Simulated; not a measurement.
`C[Si]1([SeH])CO1` + `[CH3][InH][Cl]` → `C[SiH]1CO1` + `[CH3][In]([Cl])[SeH]`  (redistribution)

Program: an electronic-structure code. Geometries: PBE0-D4/def2-TZVP. ΔE: electronic, gas phase. CCSD(T)/CBS adds triple-zeta CCSD(T) − MP2 to the extrapolated MP2 energy (def2 sets, frozen cores). DFT in def2-TZVPP. Elements past krypton have def2 core potentials. For In, Se outer-core shells are correlated without core-valence functions, which leaves a few kJ/mol of doubt a bond. Scalar relativity is left out up to krypton. Each species was taken in one conformer, which may not be the lowest.

| level | ΔE (kJ/mol) |
| --- | --- |
| PBE-D4 | -38.5 |
| r2SCAN-D4 | -40.4 |
| PBE0-D4 | -39.7 |
| ωB97X-V | -40.0 |
| ωB97M-V | -39.6 |
| B2PLYP | -46.9 |
| PBE0 | -42.3 |
| HF/CBS(def2) | -53.1 |

Task: What does CCSD(T)/CBS give? (Estimate.)

Result: Computed: -44.9 kJ/mol. The listed levels differ from it by 6.4, 4.5, 5.2, 4.9, 5.3, -2.0, 2.6, -8.2 kJ/mol.

Largest T1 diagnostic among the species: 0.013.

The D4 term adds +5.1 kJ/mol with B3LYP and +2.6 kJ/mol with PBE0; it sums over pairs of atoms, weighted by their polarisabilities, and B3LYP, whose exchange is more repulsive, gets the larger term. In def2-TZVPP, CCSD(T) changes the Hartree–Fock value by +10.8 kJ/mol (the triples alone add +0.9 kJ/mol) and MP2 changes it by +9.5 kJ/mol.

B3LYP here is the variant with VWN-RPA as its local correlation; programs differ in this.

CCSD(T)/CBS has its own doubt, a few kJ/mol and more with outer-core shells, so smaller differences from it don't rank the levels.

Wall times of runs on species here (7 to 11 atoms): PBE-D4/def2-TZVPP single point (4 runs), 2.7 to 14 s each; wB97X-V/def2-TZVPP single point (4 runs), 4.5 to 32 s each; wB97M-V/def2-TZVPP single point (4 runs), 6.5 to 37 s each; CCSD(T)/def2-TZVPP single point (4 runs), 32 s to 7 min each. They ran on 2 to 4 threads of various Arm Neoverse and Intel Xeon processors (where recorded). Some hosts were shared, and the program was a development build.
